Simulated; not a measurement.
Task: The mean radii <r> (bohr) of the occupied orbitals of an atom or ion are listed with their occupations. Method: non-relativistic Kohn-Sham, PBE, spin-polarised, spherical densities, point nucleus; computed with a radial shooting solver on a logarithmic mesh with Libxc functionals.

| orbital | occ. | <r> |
|---|---|---|
| 1s up | 1 | 0.01719 |
| 1s down | 1 | 0.01719 |
| 2s up | 1 | 0.07206 |
| 2s down | 1 | 0.07206 |
| 2p up | 3 | 0.06080 |
| 2p down | 3 | 0.06080 |
| 3s up | 1 | 0.1800 |
| 3s down | 1 | 0.1800 |
| 3p up | 3 | 0.1709 |
| 3p down | 3 | 0.1709 |
| 3d up | 5 | 0.1483 |
| 3d down | 5 | 0.1483 |
| 4s up | 1 | 0.3859 |
| 4s down | 1 | 0.3859 |
| 4p up | 3 | 0.3860 |
| 4p down | 3 | 0.3859 |
| 4d up | 5 | 0.3835 |
| 4d down | 5 | 0.3834 |
| 4f up | 7 | 0.3726 |
| 4f down | 7 | 0.3724 |
| 5s up | 1 | 0.7602 |
| 5s down | 1 | 0.7602 |
| 5p up | 3 | 0.7826 |
| 5p down | 2 | 0.7827 |

Name the element and its charge. Open shells, if any, are filled with parallel spins first.

Result: Z = 88, radium, charge +21: Ra21+ in [Kr] 4d10 4f14 5s2 5p5. The 1s radius gives Z: for a bare nucleus <r> = 1.5/Z, 0.01705 bohr for Z = 88, and screening makes it slightly larger (0.01719 here). The occupations add up to 67, and the charge is Z minus that.

Time and hardware: the calculation behind this needed 0.19 s of wall time on one thread (processor not recorded).
